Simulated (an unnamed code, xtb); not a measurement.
## Relative energy of two structures of CH2OSn2

Structure I: a singlet given by its coordinates. Structure II: a singlet given by its coordinates. Both are isolated molecules in the gas phase, relaxed with PBE-D3(BJ)/def2-SVP.

I (Å):

```yaml
atoms:
  - { symbol: C, position_ang: [-0.6681, 1.6600, -1.4299] }
  - { symbol: O, position_ang: [-1.0161, -0.9145, -0.3961] }
  - { symbol: Sn, position_ang: [0.7016, -0.1034, -1.1993] }
  - { symbol: Sn, position_ang: [-2.4357, 0.2831, -1.2930] }
  - { symbol: H, position_ang: [-0.5456, 2.4740, -2.1730] }
  - { symbol: H, position_ang: [-0.6455, 2.0928, -0.4003] }
```

Close contacts (Å): C1–Sn3 2.24, C1–Sn4 2.24, O2–Sn3 2.06, O2–Sn4 2.06, Sn3–Sn4 3.16, C1–H5 1.11, C1–H6 1.12.

II (Å):

| atom | x (Å) | y (Å) | z (Å) |
| --- | --- | --- | --- |
| C | -0.6692 | 0.2006 | -1.1797 |
| O | 0.3125 | 0.0846 | 1.4078 |
| Sn | 0.7595 | -1.1338 | -0.4267 |
| Sn | -1.6366 | 0.8257 | 0.5701 |
| H | -1.0405 | 0.2757 | -2.2199 |
| H | 0.2963 | -0.3742 | 2.2708 |

Close contacts (Å): C1–Sn3 2.09, C1–Sn4 2.09, O2–Sn3 2.25, O2–Sn4 2.25, C1–H5 1.11, O2–H6 0.98.

Task: Which of the two would you expect CCSD(T)/def2-SVP + ΔMP2/def2-TZVPP electronic energies to favour?

Result: Structure I; the calculation gives E(II) − E(I) = +9.5 kcal/mol.

The same difference at several levels:

| level | geometry | E(II) − E(I) (kcal/mol) | departure from the last row (kcal/mol) | job, with rough time for the two |
| --- | --- | --- | --- | --- |
| PBE-D3(BJ)/def2-SVP | PBE-D3(BJ)/def2-SVP | +9.7 | +0.2 | optimisation, 79 s |
| HF/def2-SVP | PBE-D3(BJ)/def2-SVP | +5.1 | −4.4 | part of the CCSD(T) run |
| MP2/def2-SVP | PBE-D3(BJ)/def2-SVP | +7.0 | −2.5 | part of the CCSD(T) run |
| CCSD(T)/def2-SVP | PBE-D3(BJ)/def2-SVP | +7.2 | −2.3 | single point |
| CCSD(T)/def2-SVP + ΔMP2/def2-TZVPP | PBE-D3(BJ)/def2-SVP | +9.5 |  | single point, 2.2 min |

None of the levels shown reverses the order. The largest departure from CCSD(T)/def2-SVP + ΔMP2/def2-TZVPP is that of HF/def2-SVP, 4.4 kcal/mol. Levels run at GFN2-xTB geometries aren't shown. The last row adds to CCSD(T) the change of the MP2 difference between the two basis sets, here +2.3 kcal/mol.

With harmonic frequencies from PBE-D3(BJ)/def2-SVP (ideal gas, rigid rotor, one conformer each, 298.15 K, 1 atm): on the last row, ΔE + ΔZPE = +9.7, ΔH = +9.9, ΔG = +9.5 kcal/mol.

The T1 diagnostic of structure I is large, so the coupled-cluster value is less sure. The correlated steps freeze 10 core orbitals; the filled d shell of Sn is correlated, in a basis made for valence electrons. Atoms past krypton carry core potentials in the def2 sets and no spin–orbit term is included. Codes used: unnamed code; the last row on 1 thread of Intel(R) Xeon(R) Processor @ 2.50GHz (Skylake/Cascade Lake) on a shared host.

Cost: 14 timed runs behind this (inputs of 6 atoms), on one thread of Intel Xeon at 2.5 GHz (Skylake/Cascade Lake). The machines were shared, so the times are rough. The unnamed code was a development build.
